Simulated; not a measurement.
## Ligand exchange: C2H6Si + C2H4F2Si2 → C2H8Si2 + C2H2F2Si

Species: C2H6Si (vinylsilane) `C=C[SiH3]`, singlet; C2H4F2Si2 `F[SiH](F)C#C[SiH3]`, singlet; C2H8Si2 `C=C[SiH2][SiH3]`, singlet; C2H2F2Si `C#C[SiH](F)F`, singlet. The partners trade H for SiH3: Si–H and C–SiH3 bonds give way to Si–SiH3 and C–H.

Shapes, held fixed at every level: PBE0-D4/def2-TZVP. Flexible molecules stand in one conformer, not always the lowest. Programs: an electronic-structure code. Electronic energies: no zero-point or thermal term.

Task: Estimate ΔE of this reaction.

Result: The highest level, CCSD(T)/CBS estimate, gives ΔE = +33.5 kJ/mol; the levels span +23.9 to +45.9. The column of differences is taken from that level and isn't an error. No measured value is set beside it here. The CBS estimate extrapolates MP2 from def2-TZVPP and def2-QZVPP and adds CCSD(T) − MP2 in the triple-zeta set, cores frozen.

| level | kind | ΔE (kJ/mol) | less CCSD(T)/CBS estimate |
| --- | --- | --- | --- |
| HF/def2-SVP | Hartree–Fock | +45.9 | +12.4 |
| PBE0-D4/def2-TZVPP | global hybrid | +23.9 | -9.6 |
| B2PLYP/def2-TZVPP | double hybrid | +38.9 | +5.4 |
| MP2/def2-SVP | perturbation theory | +40.1 | +6.6 |
| CCSD/def2-SVP | coupled cluster or CI | +35.1 | +1.6 |
| CCSD(T)/def2-TZVPP | coupled cluster or CI | +34.3 | +0.8 |
| CCSD/def2-TZVPP | coupled cluster or CI | +35.3 | +1.8 |
| CCSD(T)/CBS estimate | coupled cluster or CI | +33.5 | 0.0 |

Run times: 19 of the runs behind this (inputs of 7 to 12 atoms) needed 1.4 s to 3.3 min of wall time each (median 5.5 s), on 2 to 4 threads of Arm Neoverse V2 (where recorded). For example: CCSD(T)/def2-SVP single point (4 runs), 1.4 to 6 s each; PBE0-D4/def2-TZVP vibrational analysis (3 runs), 65 s to 1.8 min each. Each time covers all that its run computed. Some hosts were shared with other jobs. The program was a development build.
